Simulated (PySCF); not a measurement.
**Computed structure and properties of Ra(OCH3)2**

System: Ra(OCH3)2 (singlet); start: displaced along the imaginary mode (Cs). Method: PySCF 2.14.0, RKS PBE0, Ra CRENBL with ECP78, O def2-SVP, C def2-SVP, H def2-SVP; non-relativistic Hamiltonian with scalar-relativistic core potentials where named; density fitting; no spin-orbit coupling.

Input of the relaxation:

```python
mol = gto.M(atom='''
Ra     0.00000    -0.00227    -0.39122
O      1.95888     0.00555     0.91956
C      2.91309     0.01094     1.90056
H      3.95303     0.25000     1.49806
H      2.70697     0.77981     2.71647
H      3.00637    -0.99352     2.43159
O     -1.95888     0.00555     0.91956
C     -2.91309     0.01094     1.90056
H     -3.95303     0.25000     1.49806
H     -3.00637    -0.99352     2.43159
H     -2.70697     0.77981     2.71647''',
    basis={'Ra': 'CRENBL', 'O': 'def2-SVP', 'C': 'def2-SVP', 'H': 'def2-SVP'},
    ecp={'Ra': 'CRENBL'},
    charge=0, spin=0)
mf = dft.RKS(mol, xc='PBE0')
mf.grids.atom_grid = (50, 194)
mf = mf.density_fit()  # fitting sets: Ra AutoAux, O def2-universal-JKFIT, C def2-universal-JKFIT, H def2-universal-JKFIT
mf.conv_tol = 1e-08; mf.max_cycle = 55
mf.kernel(dm0)  # dm0: converged density of the start geometry
# quasi-Newton relaxation in Cartesian coordinates to a largest gradient under 0.00045 Eh/bohr, steps kept in the point group
```

Run from Python with OMP_NUM_THREADS=2; the lines above give its settings. Where DIIS fails, smearing, a level shift and second-order steps follow.
It took 16 s on 2 threads of Arm Neoverse V2, on a shared host, from the converged density of the start.

Course of the relaxation:

```csv
step,energy above end (eV),largest force component within the symmetry (eV/Å)
0,0.0596,0.679
1,0.0010,0.119
2,0.0001,0.027
3,0.0000,0.010
```

Relaxed geometry (Cs):

```xyz
11

Ra    0.0000   -0.0053   -0.3920
O     1.9594    0.0052    0.9188
C     2.9131    0.0113    1.9006
H     3.9333    0.2468    1.5167
H     2.7181    0.7583    2.7048
H     3.0133   -0.9672    2.4256
O    -1.9594    0.0052    0.9188
C    -2.9131    0.0113    1.9006
H    -3.9333    0.2468    1.5167
H    -3.0133   -0.9672    2.4256
H    -2.7181    0.7583    2.7048
```

```csv
contact,Å
Ra1–O2 (OCH3),2.357
Ra1–O7 (OCH3),2.357
```

On the finer grid (75, 302):

| Property | Result |
| --- | --- |
| HOMO | -5.59 eV |
| LUMO | -1.43 eV |
| Dipole about the centre of mass | 6.29 D |
| Set of Mulliken populations of Ra1 outside the core potential | s 2.08, p 6.09, d 0.65 |
| D3(BJ) dispersion energy (not in the energies) | -0.146 eV |

| atom | Mulliken (e) | Löwdin (e) | spin (e) |
| --- | --- | --- | --- |
| Ra1 | 1.19 | 0.95 | 0.00 |
| O2 | -0.71 | -0.49 | 0.00 |
| C3 | 0.15 | 0.03 | 0.00 |
| H4 | -0.01 | -0.01 | 0.00 |
| H5 | -0.01 | 0.00 | 0.00 |
| H6 | -0.01 | 0.00 | 0.00 |
| O7 | -0.71 | -0.49 | 0.00 |
| C8 | 0.15 | 0.03 | 0.00 |
| H9 | -0.01 | -0.01 | 0.00 |
| H10 | -0.01 | 0.00 | 0.00 |
| H11 | -0.01 | 0.00 | 0.00 |

On the grid (50, 194), as all that follows. Harmonic modes: 2 unstable but soft, so probably a saddle point, though modes this soft are near the noise (counted below −25 cm⁻¹); lowest -37 cm⁻¹ (negative: unstable), highest 2954 cm⁻¹, zero-point energy 2.163 eV.

Taking off one OCH3 (charge -1, singlet; the rest: singlet) in vacuum, both parts rigid, costs 7.79 eV; the small basis without counterpoise inflates it. Most of it is the attraction of opposite charges; other ways to part are cheaper, and one spin state was tried for the rest.

Rigid scan of OCH3 along the line from its metal:

distance to O2 (Å), energy (eV) and a bar:
```
     2.06      0.804 ########
     2.16      0.311 ###
     2.26      0.068 #
     2.36      0.000 
     2.46      0.053 #
     2.56      0.187 ##
     2.76      0.586 ######
     3.06      1.282 #############
     3.46      2.132 ######################
     3.96      2.906 ##############################
```

One start shape was tried, so this needn't be the lowest isomer.
